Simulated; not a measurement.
`F[SiH2]C[SiH](F)F` + silanol → `F[SiH](F)O[SiH3]` + `C[SiH2]F` at 700 K and 1 bar (ligand exchange at the Si–C bond).

Isolated molecules relaxed with PBE0-D4/def2-TZVP; ΔE leaves out vibrations. CCSD(T)/CBS adds triple-zeta CCSD(T) − MP2 to the extrapolated MP2 energy (def2 sets, frozen cores). Each species was taken in one conformer, which may not be the lowest.

```tsv
species	CCSD(T)/CBS energy (Eh)	H − E (kJ/mol)	S (J/(mol·K))
`F[SiH2]C[SiH](F)F`	-918.82142	253.6	526.6
`O[SiH3]`	-366.69042	144.6	321.7
`F[SiH](F)O[SiH3]`	-855.55648	195.3	488.8
`C[SiH2]F`	-430.00374	203.1	369.0
```

H − E and S are ideal-gas, rigid-rotor, harmonic terms from PBE0-D4/def2-TZVP, for one conformer and one mirror image of each species. 1 Eh = 2625.50 kJ/mol, R = 8.31446 J/(mol·K).

**Question.** By hand: ΔE, ΔH, ΔS and ΔG.

**Answer.** ΔE = (-855.55648) + (-430.00374) − (-918.82142) − (-366.69042) = -0.04838 Eh = -127.0 kJ/mol. Δ(H − E) = 195.3 + 203.1 − 253.6 − 144.6 = 0.2, so ΔH = -126.8 kJ/mol. ΔS = 488.8 + 369.0 − 526.6 − 321.7 = 9.5 J/(mol·K). ΔG = -126.8 − 700 × (9.5)/1000 = -133.4 kJ/mol.

**Question.** By hand: the equilibrium constant, and the temperature at which ΔG would vanish if ΔH and ΔS stayed fixed.

**Answer.** log₁₀ K = −ΔG/(RT ln 10) = 10.0. ΔH and −TΔS have one sign here, so there is no such temperature.

The number of gas molecules stays the same, so ΔS is small and ΔH decides. A doubt of 5 kJ/mol in ΔE shifts log₁₀ K by 0.4 here. Other conformers and mirror images would add mixing entropy, several J/(mol·K) or more a flexible species. Modes under 60 cm⁻¹, often nearly free rotors, make the harmonic entropy too high. These are equilibria of isolated gas molecules and say nothing of rates. Largest T1 diagnostic: 0.012 (customary marks: 0.02 for closed shells, 0.045 for open ones).

ΔS is within the doubt of such terms, so its sign, and with it that verdict, could turn.

Wall-clock times of runs on species here (6 to 11 atoms): PBE0-D4/def2-TZVP relaxation (4 runs), 6 to 32 s each; PBE0-D4/def2-TZVP vibrational analysis (4 runs), 22 s to 2.6 min each. They ran on 2 to 4 threads of various AMD EPYC and Intel Xeon processors (where recorded). Some hosts were shared, and the program was a development build.
